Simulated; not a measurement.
Correlation energies from several functionals, in hartree. Species: Cn [Rn] 5f14 6d10 7s2; Sb [Kr] 4d10 5s2 5p3; Br5+ [Ar] 3d10 4s2; Eu [Xe] 4f7 6s2. Method: non-relativistic Kohn-Sham, PBE, spin-polarised, spherical densities, point nucleus; computed with a radial shooting solver on a logarithmic mesh with Libxc functionals. Every spin shell is full or empty, so the densities are truly spherical. Functionals are evaluated on that one density, not self-consistently.

functional       Cn       Sb     Br5+       Eu
PW92        -12.205  -4.8336  -2.9042  -6.1731
VWN5        -12.251  -4.8551  -2.9177  -6.1993
Chachiyo    -12.085  -4.7689  -2.8651  -6.0897
AM05        -11.581  -4.5055  -2.6826  -5.7796
OP (B88)    -6.1745  -2.4749  -1.4776  -3.1549
TPSS        -7.4158  -2.7029  -1.5148  -3.5245
revTPSS     -7.4677  -2.7364  -1.5348  -3.5633
SCAN        -7.4755  -2.6999  -1.5197  -3.5685
r2SCAN      -7.4756  -2.7166  -1.5313  -3.5850
Tao-Mo      -7.2921  -2.6092  -1.4470  -3.4254

Timing: 4 timed runs behind this took 0.26 to 0.56 s of wall time each, on one thread (processor not recorded).
